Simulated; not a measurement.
Reaction (ligand exchange at a Zn–I bond): `O[CH2][Zn][I]` + H₂S → `O[CH2][Zn][SH]` + HI

Calculated with an electronic-structure code (gas phase, PBE0-D4/def2-TZVP geometries, no zero-point term in ΔE). CBS: MP2 limit from def2 TZ/QZ plus the TZ coupled-cluster correction, frozen cores. This one scheme is used for every species. Functionals use def2-TZVPP. B3LYP here is the variant with VWN-RPA as its local correlation; programs differ in this. Elements past krypton have def2 core potentials. For I outer-core shells are correlated without core-valence functions, which leaves a few kJ/mol of doubt a bond. Scalar relativity is left out up to krypton. One conformer a species, not always the lowest.

```json
{"level": "PBE-D4", "ΔE (kJ/mol)": "61.1", "difference from CCSD(T)/CBS": "-8.4"}
{"level": "r2SCAN-D4", "ΔE (kJ/mol)": "64.6", "difference from CCSD(T)/CBS": "-4.9"}
{"level": "PBE0-D4", "ΔE (kJ/mol)": "66.8", "difference from CCSD(T)/CBS": "-2.7"}
{"level": "B3LYP-D4", "ΔE (kJ/mol)": "66.3", "difference from CCSD(T)/CBS": "-3.2"}
{"level": "ωB97X-V", "ΔE (kJ/mol)": "66.2", "difference from CCSD(T)/CBS": "-3.3"}
{"level": "ωB97M-V", "ΔE (kJ/mol)": "65.9", "difference from CCSD(T)/CBS": "-3.6"}
{"level": "B2PLYP", "ΔE (kJ/mol)": "66.4", "difference from CCSD(T)/CBS": "-3.1"}
{"level": "PBE", "ΔE (kJ/mol)": "61.1", "difference from CCSD(T)/CBS": "-8.4"}
{"level": "r2SCAN", "ΔE (kJ/mol)": "64.7", "difference from CCSD(T)/CBS": "-4.8"}
{"level": "PBE0", "ΔE (kJ/mol)": "66.8", "difference from CCSD(T)/CBS": "-2.7"}
{"level": "B3LYP", "ΔE (kJ/mol)": "66.3", "difference from CCSD(T)/CBS": "-3.2"}
{"level": "HF/def2-TZVPP", "ΔE (kJ/mol)": "85.0", "difference from CCSD(T)/CBS": "15.5"}
{"level": "MP2/def2-TZVPP", "ΔE (kJ/mol)": "65.5", "difference from CCSD(T)/CBS": "-4.0"}
{"level": "SCS-MP2/def2-TZVPP", "ΔE (kJ/mol)": "65.8", "difference from CCSD(T)/CBS": "-3.7"}
{"level": "CCSD/def2-TZVPP", "ΔE (kJ/mol)": "65.6", "difference from CCSD(T)/CBS": "-3.9"}
{"level": "CCSD(T)/def2-TZVPP", "ΔE (kJ/mol)": "63.1", "difference from CCSD(T)/CBS": "-6.4"}
{"level": "HF/def2-QZVPP", "ΔE (kJ/mol)": "84.7", "difference from CCSD(T)/CBS": "15.2"}
{"level": "MP2/def2-QZVPP", "ΔE (kJ/mol)": "69.1", "difference from CCSD(T)/CBS": "-0.4"}
{"level": "SCS-MP2/def2-QZVPP", "ΔE (kJ/mol)": "69.1", "difference from CCSD(T)/CBS": "-0.4"}
{"level": "HF/CBS(def2)", "ΔE (kJ/mol)": "84.6", "difference from CCSD(T)/CBS": "15.1"}
{"level": "MP2/CBS(def2)", "ΔE (kJ/mol)": "71.9", "difference from CCSD(T)/CBS": "2.4"}
{"level": "CCSD/CBS(def2)", "ΔE (kJ/mol)": "72.0", "difference from CCSD(T)/CBS": "2.5"}
{"level": "CCSD(T)/CBS", "ΔE (kJ/mol)": "69.5", "difference from CCSD(T)/CBS": "0"}
```

Largest T1 diagnostic among the species: 0.014.

In def2-TZVPP, CCSD(T) changes the Hartree–Fock value by −22.0 kJ/mol (the triples alone add −2.5 kJ/mol) and MP2 by −19.5 kJ/mol. From PBE to PBE0 (25 % exact exchange), in def2-TZVPP and without D4, ΔE moves by +5.7 kJ/mol.

CCSD(T)/CBS has its own doubt, a few kJ/mol and more with outer-core shells, so smaller differences from it don't rank the levels.

Wall times of runs on species here (2 to 8 atoms): CCSD(T)/def2-TZVPP single point (2 runs), 0.3 to 0.8 s each on 2 threads; PBE-D4/def2-TZVPP single point (4 runs), 0.2 to 2.3 s each on 2 to 4 threads; B3LYP-D4/def2-TZVPP single point (4 runs), 0.25 to 4.3 s each on 2 to 4 threads; wB97X-V/def2-TZVPP single point (4 runs), 0.45 to 7.5 s each on 2 to 4 threads; wB97M-V/def2-TZVPP single point (4 runs), 0.7 to 11 s each on 2 to 4 threads; PBE0-D4/def2-TZVP relaxation (4 runs), 0.6 to 44 s each on 2 to 4 threads. They ran on Arm Neoverse V1 or Intel Xeon at 2.8 GHz (where recorded). Some hosts were shared with other jobs. The program was a development build.
